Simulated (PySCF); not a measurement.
CH$_{3}$BO, triplet, geometry from GFN2-xTB (a higher spin typed on purpose: for a closed-shell molecule this is an excited state); CASSCF(8,6)/def2-SVP run with PySCF.

The PySCF input:
```python
from pyscf import gto, scf, mcscf
import numpy

mol = gto.Mole()
mol.atom = '''
    B    -1.217152   -0.077036   -0.395748
    H    -1.849185   -0.309110    0.591430
    H    -1.705650    0.969512   -0.747575
    H    -1.168602   -0.671407   -1.431226
    O     1.174484    0.334215    0.335326
    C     0.235554   -0.379590    0.147251
'''
mol.basis = 'def2-svp'
mol.charge = 0
mol.spin = 2
mol.verbose = 4
mol.build()

mf = scf.ROHF(mol)
mf.kernel()
mc = mcscf.CASSCF(mf, 6, 8)
mc.fix_spin_(ss=2.0)
mc.kernel()
occ = numpy.linalg.eigvalsh(mc.fcisolver.make_rdm1(mc.ci, mc.ncas, mc.nelecas))[::-1]
ss = mc.fcisolver.spin_square(mc.ci, mc.ncas, mc.nelecas)[0]
print('natural occupations', occ.round(4), ' <S^2>', round(ss, 4))
```

What the program printed (banner, timings and long lists left out):

```
PySCF version 2.14.0

[INPUT] verbose = 4
[INPUT] num. atoms = 6
[INPUT] num. electrons = 22
[INPUT] charge = 0
[INPUT] spin (= nelec alpha-beta = 2S) = 2
[INPUT] symmetry False subgroup None
[INPUT] Mole.unit = angstrom
[INPUT] Symbol           X                Y                Z      unit          X                Y                Z       unit  Magmom
[...]
nuclear repulsion = 55.4108511581783
number of shells = 27
number of NR pGTOs = 93
number of NR cGTOs = 57
basis = def2-svp
ecp = {}

******** <class 'pyscf.scf.rohf.ROHF'> ********
method = ROHF
initial guess = minao
damping factor = 0
level_shift factor = 0
DIIS = <class 'pyscf.scf.diis.CDIIS'>
diis_start_cycle = 1
diis_space = 8
diis_damp = 0
SCF conv_tol = 1e-09
SCF conv_tol_grad = None
SCF max_cycles = 50
direct_scf = True
direct_scf_tol = 1e-13
num. doubly occ = 10  num. singly occ = 2
Set gradient conv threshold to 3.16228e-05
init E= -139.136076325222
[...]
cycle= 1 E= -138.756124699989  delta_E= 0.38  |g|= 0.576  |ddm|= 1.73
[...]
cycle= 2 E= -138.781515368449  delta_E= -0.0254  |g|= 0.574  |ddm|= 0.723
[...]
cycle= 3 E= -138.856744637138  delta_E= -0.0752  |g|= 0.0717  |ddm|= 0.371
[...]
cycle= 4 E= -138.85876475721  delta_E= -0.00202  |g|= 0.0172  |ddm|= 0.088
[...]
cycle= 5 E= -138.859093356561  delta_E= -0.000329  |g|= 0.00823  |ddm|= 0.0303
[...]
cycle= 6 E= -138.859204299842  delta_E= -0.000111  |g|= 0.00491  |ddm|= 0.015
[...]
cycle= 7 E= -138.859263969011  delta_E= -5.97e-05  |g|= 0.00265  |ddm|= 0.0138
[...]
cycle= 8 E= -138.859280648881  delta_E= -1.67e-05  |g|= 0.000739  |ddm|= 0.00916
[...]
cycle= 9 E= -138.859281696341  delta_E= -1.05e-06  |g|= 0.000137  |ddm|= 0.00243
[...]
cycle= 10 E= -138.859281726271  delta_E= -2.99e-08  |g|= 4.04e-05  |ddm|= 0.00044
[...]
cycle= 11 E= -138.859281730125  delta_E= -3.85e-09  |g|= 2.41e-05  |ddm|= 0.000128
[...]
cycle= 12 E= -138.859281731425  delta_E= -1.3e-09  |g|= 1.48e-05  |ddm|= 7.09e-05
[...]
cycle= 13 E= -138.859281732558  delta_E= -1.13e-09  |g|= 9.64e-06  |ddm|= 8.19e-05
[...]
cycle= 14 E= -138.859281732832  delta_E= -2.74e-10  |g|= 1.64e-06  |ddm|= 4.9e-05
[...]
Extra cycle  E= -138.859281732836  delta_E= -4.41e-12  |g|= 9.55e-07  |ddm|= 4.22e-06
converged SCF energy = -138.859281732836

******** <class 'pyscf.mcscf.mc1step.CASSCF'> ********
CAS (5e+3e, 6o), ncore = 7, nvir = 44
max_cycle_macro = 50
max_cycle_micro = 4
conv_tol = 1e-07
conv_tol_grad = None
orbital rotation max_stepsize = 0.02
orbital rotation threshold for CI restart = 0.01
augmented hessian ah_max_cycle = 30
augmented hessian ah_conv_tol = 1e-12
augmented hessian ah_linear dependence = 1e-14
augmented hessian ah_level shift = 1e-08
augmented hessian ah_start_tol = 2.5
augmented hessian ah_start_cycle = 3
augmented hessian ah_grad_trust_region = 3
kf_trust_region = 3
kf_interval = 4
ci_response_space = 4
ci_grad_trust_region = 3
with_dep4 0
natorb = False
canonicalization = True
sorting_mo_energy = False
ao2mo_level = 2
internal_rotation = False
******** <class 'pyscf.fci.addons.SpinPenaltyFCISolver'> ********
max. cycles = 50
conv_tol = 1e-08
davidson only = True
linear dependence = 1e-12
level shift = 0.001
max iter space = 12
nroots = 1
pspace_size = 400
spin = None
CASCI E = -138.887083196283  S^2 = 2.0000000
Set conv_tol_grad to 0.000316228
macro iter   1 ( 21 JK    4 micro), CASSCF E = -138.904268075865  dE = -1.71848796e-02  S^2 = 2.0000000
               |grad[o]|=0.0662  |grad[c]|=0.0617  |ddm|=0.0439  |maxRot[o]|=0.286
macro iter   2 ( 20 JK    4 micro), CASSCF E = -138.906202485664  dE = -1.93440980e-03  S^2 = 2.0000000
               |grad[o]|=0.0341  |grad[c]|=0.00833  |ddm|=0.0189  |maxRot[o]|=0.139
macro iter   3 ( 15 JK    4 micro), CASSCF E = -138.906392749415  dE = -1.90263751e-04  S^2 = 2.0000000
               |grad[o]|=0.00811  |grad[c]|=0.00867  |ddm|=0.00994  |maxRot[o]|=0.075
macro iter   4 ( 13 JK    4 micro), CASSCF E = -138.906546896945  dE = -1.54147529e-04  S^2 = 2.0000000
               |grad[o]|=0.00762  |grad[c]|=0.00274  |ddm|=0.00425  |maxRot[o]|=0.0531
macro iter   5 (  9 JK    3 micro), CASSCF E = -138.906551949841  dE = -5.05289646e-06  S^2 = 2.0000000
               |grad[o]|=0.00244  |grad[c]|=6.71e-05  |ddm|=0.000547  |maxRot[o]|=0.00774
macro iter   6 (  3 JK    1 micro), CASSCF E = -138.906551954661  dE = -4.82003770e-09  S^2 = 2.0000000
               |grad[o]|=4.03e-05  |grad[c]|=2.49e-05  |ddm|=4e-05  |maxRot[o]|=0.000308
1-step CASSCF converged in   6 macro ( 81 JK  20 micro) steps
CASSCF canonicalization
Density matrix diagonal elements [1.96601139 1.97560964 1.96273448 1.00281539 1.0205879  0.07224121]
CASSCF energy = -138.906551954661
CASCI E = -138.906551954661  E(CI) = -13.7484717696601  S^2 = 2.0000000
natural occupations [1.9987 1.9766 1.9323 1.0215 1.0009 0.07  ]  <S^2> 2.0
```
